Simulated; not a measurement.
The numbers below are computed, except where a source is named.
Q: These are the eigenvalues of the occupied orbitals of an atom or ion with whole-number occupations (eV). Level of theory: scalar-relativistic Kohn-Sham, LDA (Slater exchange, Perdew-Zunger correlation), spin-unpolarised, spherical densities, finite nucleus; Fermi nuclear charge, rms radius of each element as measured or else 0.836 A^(1/3) + 0.57 fm (a radial shooting solver on a logarithmic mesh with Libxc functionals).

1s: -112848.1
2s: -21050.95
2p: -17581.03
3s: -5327.055
3p: -4360.545
3d: -3503.289
4s: -1378.560
4p: -1062.409
4d: -738.2529
4f: -392.6660
5s: -337.3537
5p: -239.7672
5d: -135.6105
6s: -85.5479
6p: -60.2921
5f: -42.2932
7s: -32.0190

Which element is it, and in what charge state? The configuration may be excited.

A: Z = 91, protactinium, charge +4: Pa4+ in [Hg] 5f1 6p5 7s1. The list shows which subshells hold electrons but not how many an open one holds; the 1s level, -4147.1 hartree, gives Z - s = 91.1 by -(Z - s)^2/2, which with screening and relativity narrows Z to a few neighbours, and the depths of the outer levels then fix element, charge and occupations together.

Timing: the run behind this needed 0.16 s of wall time on one thread (processor not recorded).
